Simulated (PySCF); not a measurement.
## Two-component Hartree-Fock for Np⁷⁷⁺ (neptunium, charge +77)

Start: [Ne] 3s2 3p4; 3p1/2 filled at m_j = -1/2, +1/2; 3p3/2 filled at m_j = +1/2, +3/2. Calculated with PySCF 2.14 in an uncontracted even-tempered set (17 s from 31 bohr⁻², ratio 2.4; 15 p from 40 bohr⁻², ratio 2.4; 4 d from 140 bohr⁻², ratio 2.6; 4 f from 200 bohr⁻², ratio 2.6): generalised Hartree-Fock with the X2C-1e Hamiltonian and a Gaussian nucleus; one run each with spin-orbit coupling (SO) switched off, then screened by Boettger's factors.

```tsv
spinor shell	electrons	ε, spin-free (eV)	ε, screened SO (eV)	weight of nominal j (screened SO)	rms radius, screened SO (bohr)
1s1/2	2	-126530.8	-126433.9	1.000	0.0150
2s1/2	2	-29423.1	-29388.5	1.000	0.0602
2p1/2	2	-25601.7	-28642.7	1.000	0.0503
2p3/2	4	-25601.7	-24514.2	1.000	0.0596
3s1/2	2	-11699.5	-11687.6	1.000	0.146
3p1/2	2	-10610.8	-11407.9	1.000	0.138
3p3/2	2	-10610.8	-10312.2	1.000	0.153
```

| quantity | spin-free | screened SO |
| --- | --- | --- |
| E (hartree) | -21060.76182 | -21169.11924 |
| M_J | 2 | 2 |
| ⟨J²⟩ | 6.000 | 6.000 |
| ⟨L²⟩ | 2.000 | 3.408 |
| ⟨S²⟩ | 2.000 | 1.455 |

Each row is a mean over spinors that exchange with the open shell spreads.

Breit and QED terms are absent; they matter most for the inner s and p1/2 levels.

Densities and radii are taken from the X2C orbitals without a picture-change correction, which distorts them close to the nucleus.

Without spin-orbit coupling the j labels of p, d and f shells carry no meaning; the spin-free column gives the mean over the occupied spinors of each nl shell.

Of two timed runs behind this, the shorter took 3.6 s of wall time and the longer 6.8 s, on one thread of Arm Neoverse V2. The hosts were shared with other jobs. Work shared with other runs, such as the integrals, isn't counted.
